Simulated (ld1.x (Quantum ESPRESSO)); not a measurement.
## Building the PAW potential for gold (PBE, scalar-relativistic).

The input file (ld1.x (Quantum ESPRESSO) 7.5):

```
&input
   title='Au', zed=79., rel=1, dft='PBE', iswitch=3,
   config='[Xe] 4f14 5d10 6s1 6p0',
   nld=3, rlderiv=2.20, eminld=-10.0, emaxld=5.0, deld=0.04
 /
 &inputp
   pseudotype=3, lpaw=.true., tm=.true., lloc=-1, rcloc=1.10,
   nlcc=.false.,
   which_augfun='GAUSS', rmatch_augfun=0.95,
   file_pseudopw='Au.UPF', file_wfcaegen='ae.wfc', file_wfcncgen='nc.wfc', file_beta='beta', file_chi='chi', file_wfcusgen='us.wfc'
 /
6
5S  1  0   2.00   0.00  1.20  1.30  0.0
6S  2  0   1.00   0.00  1.20  1.30  0.0
5P  2  1   6.00   0.00  1.80  2.00  0.0
6P  3  1   0.00   0.00  1.80  2.00  0.0
5D  3  2  10.00   0.00  1.45  1.85  0.0
5D  3  2   0.00   0.25  1.45  1.85  0.0
 &test
   configts(1)='5s2 5p6 5d10 6s1 6p0'
 /
```

Command:

```bash
ld1.x < Au.in > Au.out
```

Output (shortened: banner, matrices, multipoles, cross overlaps and the repeated all-electron block are left out):

```
Program LD1 v.7.5
     --------------------------- All-electron run ----------------------------

     Au
     scalar relativistic calculation

     atomic number is 79.00
     dft =PBE   lsd =0 sic =0 latt =0  beta=0.20 tr2=1.0E-14
     Exchange-correlation= PBE
                           (   1   4   3   4   0   0   0)
     mesh =1279 r(mesh) = 100.03820 a.u. xmin = -7.00 dx = 0.01250
     1 Ry =  13.60569312 eV, c = 137.03599908

     n l     nl                  e(Ry)          e(Ha)          e(eV)
     1 0     1S 1( 2.00)     -5937.8510     -2968.9255    -80788.5789
     2 0     2S 1( 2.00)     -1047.6448      -523.8224    -14253.9334
     2 1     2P 1( 6.00)      -905.5357      -452.7678    -12320.4405
     3 0     3S 1( 2.00)      -247.2699      -123.6349     -3364.2783
     3 1     3P 1( 6.00)      -206.0597      -103.0298     -2803.5848
     4 0     4S 1( 2.00)       -53.6700       -26.8350      -730.2170
     4 1     4P 1( 6.00)       -40.1602       -20.0801      -546.4072
     3 2     3D 1(10.00)      -162.0868       -81.0434     -2205.3027
     5 0     5S 1( 2.00)        -7.9649        -3.9825      -108.3683
     5 1     5P 1( 6.00)        -4.3939        -2.1969       -59.7817
     4 2     4D 1(10.00)       -23.9531       -11.9765      -325.8979
     4 3     4F 1(14.00)        -5.9624        -2.9812       -81.1221
     5 2     5D 1(10.00)        -0.5054        -0.2527        -6.8769
     6 0     6S 1( 1.00)        -0.4235        -0.2117        -5.7619
     6 1     6P 1( 0.00)        -0.0566        -0.0283        -0.7702

     final scf error:  3.7E-15 reached in  36 iterations

     Etot =  -38023.750736 Ry,  -19011.875368 Ha, -517339.483893 eV

     Ekin =   42555.914499 Ry,   21277.957249 Ha,  579002.713236 eV
     Encl =  -94627.523971 Ry,  -47313.761986 Ha,-1287473.052139 eV
     Eh   =   14772.435361 Ry,    7386.217681 Ha,  200989.222207 eV
     Exc  =    -724.576625 Ry,    -362.288312 Ha,   -9858.367198 eV

     normalization and overlap integrals

     s(1S/1S) =  1.000000  <r> =   0.0169  <r2> =    0.0004  r(max) =   0.0104
     s(2S/2S) =  1.000000  <r> =   0.0711  <r2> =    0.0060  r(max) =   0.0604
     s(2P/2P) =  1.000000  <r> =   0.0642  <r2> =    0.0050  r(max) =   0.0501
     s(3S/3S) =  1.000000  <r> =   0.1838  <r2> =    0.0386  r(max) =   0.1704
     s(3P/3P) =  1.000000  <r> =   0.1851  <r2> =    0.0397  r(max) =   0.1683
     s(4S/4S) =  1.000000  <r> =   0.4070  <r2> =    0.1869  r(max) =   0.3841
     s(4P/4P) =  1.000000  <r> =   0.4335  <r2> =    0.2136  r(max) =   0.4038
     s(3D/3D) =  1.000000  <r> =   0.1677  <r2> =    0.0329  r(max) =   0.1378
     s(5S/5S) =  1.000000  <r> =   0.9270  <r2> =    0.9644  r(max) =   0.8441
     s(5P/5P) =  1.000000  <r> =   1.0731  <r2> =    1.3040  r(max) =   0.9565
     s(4D/4D) =  1.000000  <r> =   0.4584  <r2> =    0.2428  r(max) =   0.4088
     s(4F/4F) =  1.000000  <r> =   0.4987  <r2> =    0.3015  r(max) =   0.3746
     s(5D/5D) =  1.000000  <r> =   1.6193  <r2> =    3.1846  r(max) =   1.2129
     s(6S/6S) =  1.000000  <r> =   2.8675  <r2> =    9.5123  r(max) =   2.3234
     s(6P/6P) =  1.000000  <r> =   5.0740  <r2> =   31.4105  r(max) =   3.6439

     ------------------------ End of All-electron run ------------------------

     --------------------- Generating PAW atomic setup --------------------

      Generating local potential from pseudized AE potential:
      Matching radius rcloc =   1.1000

      Local pseudo, rcloc= 1.111 Estimated cut-off energy=    20.49 Ry

      Computing core charge for PAW:

       r > 0.74 : true rho core
       r < 0.74 : rho core = a sin(br)/r    a=  54.11  b=   3.64

      Integrated core pseudo-charge :  14.45
      Wfc-us  5S rcutus= 1.291  Estimated cut-off energy=    32.05 Ry
      Wfc-us  6S rcutus= 1.291  Estimated cut-off energy=    60.45 Ry
      Wfc-us  5P rcutus= 2.025  Estimated cut-off energy=    21.63 Ry
      Wfc-us  6P rcutus= 2.025  Estimated cut-off energy=    40.28 Ry
      Wfc-us  5D rcutus= 1.832  Estimated cut-off energy=    34.55 Ry
      Wfc-us  5D rcutus= 1.832  Estimated cut-off energy=    38.40 Ry

     Required augmentation: GAUSS   radius:    0.950000
     Message from routine us2paw:
     GAUSS augmentation functions are ususally harder than BESSEL; use BESSEL instead unless you have discontinuity in local potential

     Estimated PAW energy = -962.441619 Ryd

     ------------------- End of pseudopotential generation -------------------

     Computing logarithmic derivative in   2.19640
     Computing logarithmic derivative in   2.19640
     Computing the partial wave expansion
     R is outside the sphere for l=    0 j= 0.00
     R is outside the sphere for l=    0 j= 0.00
     R is outside the sphere for l=    1 j= 0.00
     R is outside the sphere for l=    1 j= 0.00
     R is outside the sphere for l=    2 j= 0.00
     R is outside the sphere for l=    2 j= 0.00

     ---------------------- Testing the pseudopotential ----------------------

     Au
     scalar relativistic calculation

     atomic number is 79.00   valence charge is 19.00
     dft = SLA  PW   PBX  PBC   lsd =0 sic =0 latt =0  beta=0.20 tr2=1.0E-14
     mesh =1279 r(mesh) = 100.03820 xmin = -7.00 dx = 0.01250

     n l     nl             e AE (Ry)        e PS (Ry)    De AE-PS (Ry)
     1 0     5S   1( 2.00)       -7.96492       -7.96472       -0.00020
     2 1     5P   1( 6.00)       -4.39388       -4.39372       -0.00016
     3 2     5D   1(10.00)       -0.50544       -0.50540       -0.00004
     2 0     6S   1( 1.00)       -0.42349       -0.42349       -0.00001
     3 1     6P   1( 0.00)       -0.05661       -0.05662        0.00001

     eps = 3.2E-16  iter = 14

     Etot =  -38023.750736 Ry,  -19011.875368 Ha, -517339.483893 eV
     Etotps =  -962.441581 Ry,    -481.220791 Ha,  -13094.684806 eV

     Ekin =     460.576382 Ry,     230.288191 Ha,    6266.460918 eV
     Encl =    -932.067364 Ry,    -466.033682 Ha,  -12681.422529 eV
     Ehrt =     233.627663 Ry,     116.813832 Ha,    3178.666293 eV
     Ecxc =    -724.578263 Ry,    -362.289131 Ha,   -9858.389488 eV

     ---------------------- End of pseudopotential test ----------------------
```

The ghost test of this file was not conclusive. Its overlap operator is not positive definite in a basis up to 400 Ry (lowest eigenvalue p -0.43), so the file is unfit for use: the generalised eigenproblem breaks down once the basis is large enough, and its test numbers describe a broken file.

Generation and configuration tests took about 1.9 s on one core of a shared server CPU.
